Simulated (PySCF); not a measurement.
Compound: C₅H₁₅NSi₂.
Atom-mapped SMILES: `[CH3:1]/[CH:2]=[CH:3]/[CH2:4][SiH2:5][SiH2:6][NH:7][CH3:8]` (hydrogens: H9, H10, H11 on C1; H12 on C2; H13 on C3; H14, H15 on C4; H16, H17 on Si5; H18, H19 on Si6; H20 on N7; H21, H22, H23 on C8)

Level: PBE0/pcSseg-1 in PySCF, non-relativistic, on one gas-phase PBE0-D3(BJ)/def2-SVP geometry that isn't relaxed in the solvent. The solvent is an IEF-PCM continuum (cavity from Bondi-type radii × 1.2). Only the electrostatic response of the medium enters.

Gas phase at PBE0/pcSseg-1: HOMO -6.48 eV, LUMO 0.19 eV, dipole 0.84 D.

Question: What does the continuum do to the energy, the frontier levels and the dipole at PBE0/pcSseg-1 in chloroform?

Answer: 
```csv
solvent,ε,E(solvent) − E(gas) (kcal/mol),polarisation term (kcal/mol),distortion of the solute (kcal/mol),HOMO (eV),LUMO (eV),dipole (D)
chloroform,4.711,-2.19,-2.32,0.13,-6.44,0.22,0.99
```

The first energy column is the sum of the next two and covers electrostatics alone.

Question: Which Hirshfeld charges (PBE0/pcSseg-1) respond most in chloroform (means over atoms taken as equivalent)?

Answer: 
| atoms | environment | gas (e) | solvent (e) | change |
| --- | --- | --- | --- | --- |
| H20 | N–H hydrogen | +0.114 | +0.120 | +0.006 |
| C3 | alkene CH carbon | -0.049 | -0.052 | -0.003 |
| C2 | alkene CH carbon | -0.044 | -0.048 | -0.004 |
| H18/H19 | Si–H hydrogen | -0.091 | -0.094 | -0.003 |
| N7 | silicon-bound nitrogen | -0.246 | -0.248 | -0.002 |
| H14/H15 | methylene hydrogen | +0.043 | +0.046 | +0.003 |
| Si6 | SiH2 silicon | +0.260 | +0.258 | -0.002 |
| C1 | allylic carbon | -0.114 | -0.116 | -0.002 |
| H13 | vinylic hydrogen | +0.041 | +0.042 | +0.001 |
| H16/H17 | Si–H hydrogen | -0.082 | -0.083 | -0.001 |
| H21/H22/H23 | methyl hydrogen | +0.037 | +0.039 | +0.002 |
| H9/H10/H11 | methyl hydrogen | +0.044 | +0.045 | +0.001 |

Question: Which Mayer bond orders change most in chloroform?

Answer: 
| bond | length (Å) | gas | solvent | change |
| --- | --- | --- | --- | --- |
| Si6–N7 | 1.737 | 1.005 | 1.017 | +0.012 |
| N7–H20 | 1.014 | 0.929 | 0.923 | -0.006 |
| N7–C8 | 1.442 | 0.970 | 0.965 | -0.005 |
| C2–C3 | 1.339 | 1.863 | 1.858 | -0.005 |
| C4–Si5 | 1.903 | 0.887 | 0.891 | +0.004 |
| Si6–H18 | 1.510 | 0.857 | 0.853 | -0.004 |
| C4–H14 | 1.103 | 0.936 | 0.933 | -0.003 |
| Si5–H16 | 1.499 | 0.935 | 0.932 | -0.003 |

Conformer computed: `[CH3:1]/[CH:2]=[CH:3]/[CH2:4][SiH2:5][SiH2:6][NH:7][CH3:8]`: C2–C3–C4–Si5 -102°, C3–C4–Si5–Si6 53°, C4–Si5–Si6–N7 167°, Si5–Si6–N7–C8 -54°.

Time and hardware: of two timed runs behind this (PBE0/pcSseg-1 NMR shielding; inputs of 23 atoms), the shorter needed 22 s of wall time and the longer 23 s, on one thread of AMD EPYC 9R45. The hosts were shared with other jobs, which can slow a run.
